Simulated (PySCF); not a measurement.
**How methods differ on the ionisation energy of Po**

Po [Xe] 4f14 5d10 6s2 6p4 [6p1/2^2 6p3/2^2, M_J = 2] → Po⁺ [Xe] 4f14 5d10 6s2 6p3 [6p1/2^2 6p3/2^1, M_J = 3/2], as a difference of total energies. All numbers are calculated (PySCF 2.14, the two-component X2C-1e Hamiltonian, in x2c-QZVPPall-2c (16s16p12d7f1g, 182 functions)). Correlated levels: [Kr] 4d10 4f14 frozen; the 56 highest virtual spinors dropped. "Screened" scales the spin-orbit matrix elements by Boettger's factors to mimic the two-electron term; Breit and QED terms are absent.

```
                    method  ionisation energy (eV)  error (eV)
           GHF (spin-free)                   7.146      -1.272
          GMP2 (spin-free)                   8.138      -0.280
 GHF (screened spin-orbit)                   7.552      -0.866
GMP2 (screened spin-orbit)                   8.364      -0.054
```

Reference: 8.418 eV (measured; NIST Atomic Spectra Database, ionization energies).

The spin-free rows relax to the high-spin LS determinant and lack the spin-orbit shift.

The labels give the starting determinants; with spin-orbit coupling the two ends relaxed to ⟨J²⟩ = 6.03, ⟨L²⟩ = 3.00, ⟨S²⟩ = 1.89 and ⟨J²⟩ = 3.78, ⟨L²⟩ = 1.12, ⟨S²⟩ = 2.93.
